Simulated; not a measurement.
Minus the highest occupied eigenvalue as an estimate of the ionisation energy, Os40+ to Os59+. The LB94 potential has the -1/r tail that LDA and GGA lack but no energy functional. Calculated with a radial shooting solver on a logarithmic mesh with Libxc functionals: non-relativistic Kohn-Sham, LB94 model potential, spin-polarised, spherical densities, point nucleus; open shells are filled with parallel spins first (spin-orbit coupling, left out, can overturn this in heavy ions); relativity is left out, which matters for an element this heavy.

species,configuration,HOMO,-e(HOMO) (eV),<r> (bohr),"IE, NIST (eV)",kind
Os40+,[Kr],4p,1974.6,0.413,1996,theory
Os41+,[Ar] 3d10 4s2 4p5,4p down,2030.5,0.410,2052,theory
Os42+,[Ar] 3d10 4s2 4p4,4p down,2086.9,0.408,2112,theory
Os43+,[Ar] 3d10 4s2 4p3,4p up,2149.0,0.406,2168,theory
Os44+,[Ar] 3d10 4s2 4p2,4p up,2206.3,0.404,2336,theory
Os45+,[Ar] 3d10 4s2 4p1,4p up,2263.9,0.401,2400,theory
Os46+,[Ar] 3d10 4s2,4s,2408.5,0.403,2552,theory
Os47+,[Ar] 3d10 4s1,4s up,2468.0,0.401,2616,semi-emp.
Os48+,[Ar] 3d10,3d,4372.9,0.173,4374,theory
Os49+,[Ar] 3d9,3d down,4503.1,0.171,4501,theory
Os50+,[Ar] 3d8,3d down,4634.4,0.170,4635,theory
Os51+,[Ar] 3d7,3d down,4766.8,0.169,4779,theory
Os52+,[Ar] 3d6,3d down,4900.1,0.168,4917,theory
Os53+,[Ar] 3d5,3d up,5063.4,0.166,5052,theory
Os54+,[Ar] 3d4,3d up,5201.3,0.165,5280,theory
Os55+,[Ar] 3d3,3d up,5340.3,0.164,5421,theory
Os56+,[Ar] 3d2,3d up,5480.4,0.163,5575,theory
Os57+,[Ar] 3d1,3d up,5621.2,0.162,5717,theory
Os58+,[Ar],3p,6008.4,0.187,6115,theory
Os59+,[Ne] 3s2 3p5,3p down,6131.0,0.186,6240,theory

Reference values: NIST Atomic Spectra Database (exp. = measured, semi-emp. = semi-empirical, theory = theoretical value adopted there). Relativity is left out here, which matters for elements this heavy. Open shells are spherical and high-spin; term and fine-structure splittings are not resolved. For the highly charged ions the gap to NIST does not measure LB94 alone. Relativity, which these runs lack, binds the s electron of Os47+ more strongly by about 83 eV (Dirac minus Schroedinger energy of a one-electron ion with the same level; inner penetration adds to it), while NIST minus -e(HOMO) is 147.49 eV. Steps in the NIST column where removal passes from j = l + 1/2 to j = l - 1/2 have no counterpart in these runs.

Timing: 20 timed runs behind this took 0.07 to 0.12 s of wall time each (median 0.095 s), on one thread (processor not recorded).
